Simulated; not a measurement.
CdMe(OMe) (C₂H₆CdO). The state is a singlet with charge 0. Geometry relaxed at PBE0-D4/def2-SVP.

Cartesian coordinates in Å:
```
Cd -0.019 0.583 -0.291
C -1.249 1.655 -1.594
H -2.304 1.520 -1.317
H -1.108 1.306 -2.627
H -1.008 2.727 -1.548
O 1.242 -0.309 0.940
C 1.124 -1.579 1.477
H 0.240 -1.711 2.138
H 2.011 -1.803 2.104
H 1.072 -2.390 0.718
```

In the def2 sets Cd takes a core potential; there is no spin–orbit coupling.

Task: Estimate the harmonic wavenumbers at RKS PBE0-D4/def2-SVP (unscaled). Is this a minimum?

Result: 9i, 94, 96, 142, 207, 478, 565, 717, 719, 1171, 1177, 1189, 1203, 1430, 1432, 1471, 1473, 1484, 2944, 2997, 3041, 3068, 3182, 3185 cm⁻¹. Yes, no mode is imaginary beyond noise. Zero-point energy 200.2 kJ/mol. Hardware: 4 threads of Intel Xeon on a shared host. Wall time 2.2 min.
